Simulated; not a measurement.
Input (LC-wPBE/def2-TZVPD):

Input:
```yaml
crystal:
  periodic: [false, false, false]
  atoms:
    - {symbol: In, position_ang: [0.00000000, 0.00000000, 0.00000000]}
    - {symbol: Cl, position_ang: [0.00000000, 0.00000000, 2.22420773]}
    - {symbol: Cl, position_ang: [-0.00000000, -0.00000000, -2.22420773]}
basis:
  gaussian:
    orbitals: def2-TZVPD
hamiltonian:
  xc: {name: LC-wPBE}
total_charge: 1
output: {forces: true}
```

End of the output:

```
WARN dft: RAYON_NUM_THREADS=1 ignored (pool sized by the plan → 1); use --threads N
Functional definition: LC-wPBE
integrals: 0.09 GiB planned
991 factors; their error is unknown
integrals: 0.13 GiB planned
342 factors; integrals over basis functions are off by at most 5.9e-5 eV
mean field: 0.62 GiB planned
mean field evaluation 1: about -30204.4584 eV, gradient 3.8e1 eV
mean field evaluation 2: about -30205.8542 eV, gradient 3.5e1 eV
mean field evaluation 4: about -30207.9345 eV, gradient 6.8e-1 eV
mean field evaluation 8: about -30207.9327 eV, gradient 8.7e-2 eV
mean field evaluation 16: about -30207.9327 eV, gradient 3.2e-5 eV
mean field -30207.93272272 eV, -1110.1210518878 hartree, gradient 3.2e-5 eV, S^2 0.000000; 0 other end points of the search recorded, 0 dependent functions left out
the calculation of the forces begins
reference -30207.93272273 eV, -1110.1210518881 hartree; 27, 27 occupied and 121, 121 virtual orbitals, 991 factors
Total energy: -30207.93272273 eV, -1110.1210518881 hartree
Atom 0 at     0.000000     0.000000     0.000000 Å, force     0.000000     0.000000     0.000000 eV/Å
Atom 1 at     0.000000     0.000000     2.224208 Å, force    -0.000000    -0.000000    -0.855172 eV/Å
Atom 2 at    -0.000000    -0.000000    -2.224208 Å, force     0.000000     0.000000     0.855172 eV/Å
Dipole moment:     0.000000     0.000000    -0.000000 e Å
```
